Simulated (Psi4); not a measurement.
CHN, charge +1, doublet, at a GFN2-xTB geometry (a state made from the parent by changing its charge; the spin is typed, not shown lowest). The SCF converged on the ²Σ⁺ state, with the unpaired electron in a σ orbital; the ground state of HCN⁺ is ²Π.

Input for Psi4:
```
memory 2 GB

molecule {
1 2
  C    -0.00000000   -0.00000000   -0.48313248
  N     0.00000000    0.00000000    0.64166810
  H    -0.00000000   -0.00000000   -1.59288180
}

set basis pcseg-1
set reference uks

energy('pbe')
print_variables()
```

### Question
Predict the total energy from PBE/pcseg-1 in Psi4.

### Answer
-92.7802 Eh

### Question
What is the computed nuclear repulsion energy (PBE/pcseg-1)?

### Answer
24.2782 Eh

### Question
Predict the <S^2> from PBE/pcseg-1.

### Answer
0.766

### Question
What number of basis functions does PBE/pcseg-1 give?

### Answer
33

The energy and <S^2> belong to the ²Σ⁺ state, not to the ²Π ground state of HCN⁺.
